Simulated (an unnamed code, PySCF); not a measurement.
Al(F)2(OH)(AsH3) (AlAsF2H4O), SMILES [AsH3].[F][Al]([OH])[F] (of its parts, which are bonded in the computed structure), neutral, multiplicity 1. Atoms are numbered in the order given.

```xyz
9

Al    -0.0489     0.5890     0.8834
F      1.5069     0.3454     1.4520
F     -1.2375    -0.2657     1.6959
O     -0.4444     2.0513     0.0952
H     -0.5397     2.9248     0.4763
As     0.0189    -0.6917    -1.3103
H      0.3192    -2.1629    -1.3583
H      0.9936    -0.2161    -2.3478
H     -1.2348    -0.6779    -2.1351
```

The structure is a stationary point at ωB97X-D3(BJ)/def2-SVP. The structure was generated by enumeration; whether it is a known compound was not checked. One conformer was computed; it need not be the lowest.

Two levels are set side by side: PBE-D3(BJ)/def2-SVP (unnamed code) and ωB97X-D3(BJ)/def2-SVP (PySCF). Each level has its own optimised geometry; the coordinates shown are those of the second. Differences are taken from unrounded values.

```csv
quantity,ωB97X-D3(BJ),PBE-D3(BJ),PBE-D3(BJ) minus ωB97X-D3(BJ)
mean bond length (Å),1.632,1.654,0.022
bond Al1–F2 (Å),1.674,1.683,0.008
bond Al1–F3 (Å),1.674,1.683,0.008
bond Al1–O4 (Å),1.708,1.720,0.012
bond Al1–As6 (Å),2.541,2.610,0.069
bond O4–H5 (Å),0.958,0.969,0.012
bond As6–H7 (Å),1.502,1.523,0.021
bond As6–H8 (Å),1.501,1.524,0.023
bond As6–H9 (Å),1.501,1.521,0.021
```

Exact exchange shortens and stiffens bonds; PBE has none. Differences between two approximate levels are no errors against the true value.
